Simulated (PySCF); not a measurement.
## Computed structure and properties of Tb(Cp)(OCH3)2

System: Tb(Cp)(OCH3)2 (singlet in the valence; each metal's 4f electrons, 8 of them, lie in its core potential, out of spins and levels); start: template (Cs). Method: PySCF 2.14.0, RKS PBE0, Tb lcecp-1-SVP with ECP54, C def2-SVP, H def2-SVP, O def2-SVP; non-relativistic Hamiltonian with scalar-relativistic core potentials where named; density fitting; no spin-orbit coupling.

Input of the relaxation:

```python
mol = gto.M(atom='''
Tb     0.00000     0.00000    -0.11662
C      0.00000     1.21000     2.16208
C     -1.15080     0.37390     2.16208
C     -0.71120    -0.97890     2.16208
C      0.71120    -0.97890     2.16208
C      1.15080     0.37390     2.16208
H      0.00000     2.30000     2.21208
H     -2.18740     0.71070     2.21208
H     -1.35190    -1.86070     2.21208
H      1.35190    -1.86070     2.21208
H      2.18740     0.71070     2.21208
O      1.54090     0.00000    -1.49342
C      2.59240     0.00000    -2.43282
H      2.52090     0.89000    -3.05812
H      3.54800     0.00000    -1.90862
H      2.52090    -0.89000    -3.05812
O     -1.54090     0.00000    -1.49342
C     -2.59240     0.00000    -2.43282
H     -2.52090    -0.89000    -3.05812
H     -3.54800     0.00000    -1.90862
H     -2.52090     0.89000    -3.05812''',
    basis={'Tb': 'lcecp-1-SVP', 'C': 'def2-SVP', 'H': 'def2-SVP', 'O': 'def2-SVP'},
    ecp={'Tb': 'lcecp-1-SVP'},
    charge=0, spin=0)
mf = dft.RKS(mol, xc='PBE0')
mf.grids.atom_grid = (50, 194)  # f atoms: unpruned, at least (60, 302)
mf = mf.density_fit()  # fitting sets: Tb AutoAux, C def2-universal-JKFIT, H def2-universal-JKFIT, O def2-universal-JKFIT
mf.conv_tol = 1e-08; mf.max_cycle = 55
mf.kernel(dm0)  # dm0: converged density of the start geometry
# quasi-Newton relaxation in Cartesian coordinates to a largest gradient under 0.00045 Eh/bohr, steps kept in the point group
```

Run from Python with OMP_NUM_THREADS=4; the lines above give its settings. Where DIIS fails, smearing, a level shift and second-order steps follow.
It took 2.5 min on 4 threads of AMD EPYC 9R45 96-Core Processor (Zen 5), on a shared host, from the converged density of the start.

Course of the relaxation:

| step | energy above end (eV) | largest force component within the symmetry (eV/Å) |
| --- | --- | --- |
| 0 | 0.4021 | 3.203 |
| 1 | 0.2054 | 2.357 |
| 2 | 0.1079 | 1.303 |
| 3 | 0.0591 | 0.619 |
| 4 | 0.0290 | 0.122 |
| 5 | 0.0235 | 0.058 |
| 6 | 0.0204 | 0.096 |
| 7 | 0.0175 | 0.085 |
| 12 | 0.0016 | 0.053 |
| 13 | 0.0011 | 0.025 |
| 14 | 0.0006 | 0.035 |
| 15 | 0.0002 | 0.030 |
| 16 | 0.0001 | 0.012 |
| 17 | 0.0000 | 0.008 |
(The steps between are left out.)

Relaxed geometry (Cs):

```xyz
21

Tb    0.0000   -0.0231   -0.3935
C     0.0000    1.2015    2.0137
C    -1.1487    0.3689    2.0348
C    -0.7112   -0.9747    2.0384
C     0.7112   -0.9747    2.0384
C     1.1487    0.3689    2.0348
H     0.0000    2.2929    2.0442
H    -2.1860    0.7052    2.0471
H    -1.3543   -1.8556    2.0765
H     1.3543   -1.8556    2.0765
H     2.1860    0.7052    2.0471
O     1.7268   -0.0106   -1.5134
C     2.9024    0.0045   -2.2339
H     2.9741    0.8956   -2.8880
H     3.7936    0.0130   -1.5758
H     2.9943   -0.8820   -2.8919
O    -1.7268   -0.0106   -1.5134
C    -2.9024    0.0045   -2.2339
H    -2.9943   -0.8820   -2.8919
H    -3.7936    0.0130   -1.5758
H    -2.9741    0.8956   -2.8880
```

```tsv
contact	Å
Tb1–C2 (Cp)	2.701
Tb1–O12 (OCH3)	2.058
Tb1–O17 (OCH3)	2.058
```

On the finer grid (75, 302):

```
HOMO                                                          : -6.58 eV
LUMO                                                          : -1.31 eV
Dipole about the centre of mass                               : 0.30 D
Set of Mulliken populations of Tb1 outside the core potential : s 2.19, p 6.33, d 1.28, f 0.07
D3(BJ) dispersion energy (not in the energies)                : -0.444 eV
```

| atom | Mulliken (e) | Löwdin (e) | spin (e) |
| --- | --- | --- | --- |
| Tb1 | 1.12 | 0.62 | 0.00 |
| C2 | -0.17 | -0.09 | 0.00 |
| C3 | -0.08 | -0.07 | 0.00 |
| C4 | -0.14 | -0.08 | 0.00 |
| C5 | -0.14 | -0.08 | 0.00 |
| C6 | -0.08 | -0.07 | 0.00 |
| H7 | 0.05 | 0.05 | 0.00 |
| H8 | 0.05 | 0.05 | 0.00 |
| H9 | 0.05 | 0.05 | 0.00 |
| H10 | 0.05 | 0.05 | 0.00 |
| H11 | 0.05 | 0.05 | 0.00 |
| O12 | -0.59 | -0.33 | 0.00 |
| C13 | 0.15 | 0.06 | 0.00 |
| H14 | 0.02 | 0.01 | 0.00 |
| H15 | 0.02 | 0.01 | 0.00 |
| H16 | 0.02 | 0.01 | 0.00 |
| O17 | -0.59 | -0.33 | 0.00 |
| C18 | 0.15 | 0.06 | 0.00 |
| H19 | 0.02 | 0.01 | 0.00 |
| H20 | 0.02 | 0.01 | 0.00 |
| H21 | 0.02 | 0.01 | 0.00 |

The 4f levels lie in the core potential and are missing. Their spin isn't counted.

On the grid (50, 194), as all that follows. Harmonic modes: a minimum within the noise of the softest modes; lowest -24 cm⁻¹ (negative: unstable), highest 3262 cm⁻¹, zero-point energy 4.493 eV.

Taking off one Cp (charge -1, singlet; the rest: singlet) in vacuum, both parts rigid, costs 8.32 eV; the small basis without counterpoise inflates it. Most of it is the attraction of opposite charges; other ways to part are cheaper, and one spin state was tried for the rest.

Rigid scan of Cp along the line from its metal, all other atoms held (where the atom bridges, its other bond changes as well):

```json
{"distance to the ring centre (Å)": "2.14", "energy (eV)": "0.694"}
{"distance to the ring centre (Å)": "2.24", "energy (eV)": "0.275"}
{"distance to the ring centre (Å)": "2.34", "energy (eV)": "0.062"}
{"distance to the ring centre (Å)": "2.44", "energy (eV)": "0.000"}
{"distance to the ring centre (Å)": "2.54", "energy (eV)": "0.047"}
{"distance to the ring centre (Å)": "2.64", "energy (eV)": "0.171"}
{"distance to the ring centre (Å)": "2.84", "energy (eV)": "0.560"}
{"distance to the ring centre (Å)": "3.14", "energy (eV)": "1.288"}
{"distance to the ring centre (Å)": "3.54", "energy (eV)": "2.248"}
{"distance to the ring centre (Å)": "4.04", "energy (eV)": "3.246"}
```

Taking off one OCH3 (charge -1, singlet; the rest: singlet) in vacuum, both parts rigid, costs 9.80 eV; the small basis without counterpoise inflates it. Most of it is the attraction of opposite charges; other ways to part are cheaper, and one spin state was tried for the rest.

Rigid scan of OCH3 along the line from its metal, all other atoms held (where the atom bridges, its other bond changes as well):

```csv
distance to O12 (Å),energy (eV)
1.76,1.372
1.86,0.521
1.96,0.112
2.06,0.000
2.16,0.082
2.26,0.287
```

One start shape was tried, so this needn't be the lowest isomer.

An lcecp potential fixes the number of 4f electrons, so in runs with it no electron can move into or out of that shell.
